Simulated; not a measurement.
Reactions of `[CH3][Al]([CH3])[O]B(O)O`.

Calculated with an electronic-structure code (gas phase, PBE0-D4/def2-TZVP geometries, no zero-point term in ΔE). CCSD(T)/CBS is the MP2 limit (def2-TZVPP, def2-QZVPP) plus CCSD(T) − MP2 in def2-TZVPP, frozen cores. This one scheme is used for every species, atoms too. DFT in def2-TZVPP. No spin–orbit coupling; open shells (•) take unrestricted orbitals. Spin–orbit coupling would lower the free atoms: a little for Al, B, C, O. Elements past krypton have def2 core potentials. For Br, Te outer-core shells are correlated without core-valence functions, so the limit isn't a true one: a few kJ/mol of doubt a bond, and 10 to 20 or more in all where bonds break to atoms. Scalar relativity is left out up to krypton. Each species was taken in one conformer, which may not be the lowest. Close contacts that the SMILES don't draw, and that count in the energies: Cl···Al 2.55 Å in `[CH3][Al]([CH3])[O]BCl`.

| reaction | r2SCAN-D4 (kJ/mol) | CCSD(T)/CBS(def2) (kJ/mol) |
| --- | --- | --- |
| `[CH3][Al]([CH3])[O]B(O)O` + H₂S → `OB(O)S` + `[CH3][Al]([CH3])[OH]` | 76 | 79 |
| `[CH3][Al]([CH3])[O]B(O)O` + `C[SiH2]O` → `C[SiH2]OB(O)O` + `[CH3][Al]([CH3])[OH]` | 0 | 0 |
| `[CH3][Al]([CH3])[O]B(O)O` + H₂Te → `[CH3][Al]([CH3])[TeH]` + `OB(O)O` | 21 | 18 |
| `[CH3][Al]([CH3])[O]B(O)O` → Al• + B• + 2 C• + 8 H• + 3 O• | 6224 | 6199 |
| `[CH3][Al]([CH3])[O]B(O)O` + HBr → `OB(O)Br` + `[CH3][Al]([CH3])[OH]` | 56 | 56 |
| `[CH3][Al]([CH3])[O]B(O)O` + `BN` → `B[NH][Al]([CH3])[CH3]` + `OB(O)O` | 68 | 66 |
| `[CH3][Al]([CH3])[O]B(O)O` + ethanol → `CCOB(O)O` + `[CH3][Al]([CH3])[OH]` | 4 | 4 |
| `[CH3][Al]([CH3])[O]B(O)O` + `CC(C)S` → `CC(C)[S][Al]([CH3])[CH3]` + `OB(O)O` | 31 | 32 |
| `[CH3][Al]([CH3])[O]B(O)O` + `OBCl` → `[CH3][Al]([CH3])[O]BCl` + `OB(O)O` | -15 | -14 |
| `[CH3][Al]([CH3])[O]B(O)O` + `C[SiH2][TeH]` → `C[SiH2][Te]B(O)O` + `[CH3][Al]([CH3])[OH]` | 93 | 89 |

Largest T1 diagnostic: 0.018, for Al•.

Wall-clock times of runs on species here (2 to 20 atoms): PBE0-D4/def2-TZVPP single point (21 runs), 0.25 to 6.5 s each on 2 to 4 threads, plus one NVIDIA H100 GPU for 6 of the runs; PBE0-D4/def2-TZVP vibrational analysis (13 runs), 1.5 s to 4.7 min each on 2 to 4 threads. They ran on various AMD EPYC and Arm Neoverse processors (where recorded). Some hosts and some GPUs were shared, so the times are rough. The program was a development build.
